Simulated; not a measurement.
Problem. These are the eigenvalues of the occupied orbitals of an atom or ion with whole-number occupations (eV). Calculated with a radial shooting solver on a logarithmic mesh with Libxc functionals: Dirac Kohn-Sham, PBE, spin-unpolarised, spherical densities, finite nucleus; Fermi nuclear charge, rms radius of each element as measured or else 0.836 A^(1/3) + 0.57 fm.

orbital  eigenvalue
1s1/2     -110078.1
2s1/2     -22965.29
2p1/2     -22270.83
2p3/2     -19009.10
3s1/2     -8024.139
3p1/2     -7715.529
3p3/2     -6939.821
3d3/2     -6456.584
3d5/2     -6293.832
4s1/2     -3923.128
4p1/2     -3787.169

Which element is it, and in what charge state? The configuration may be excited. Open shells, if any, fill j = l - 1/2 first.

Solution. Z = 89, actinium, charge +57: Ac57+ in [Ar] 3d10 4s2 4p2. The list shows which subshells hold electrons but not how many an open one holds; the 1s level, -4045.3 hartree, gives Z - s = 89.9 by -(Z - s)^2/2, which with screening and relativity narrows Z to a few neighbours, and the depths of the outer levels then fix element, charge and occupations together.

The run behind this needed 0.1 s of wall time on one thread (processor not recorded).
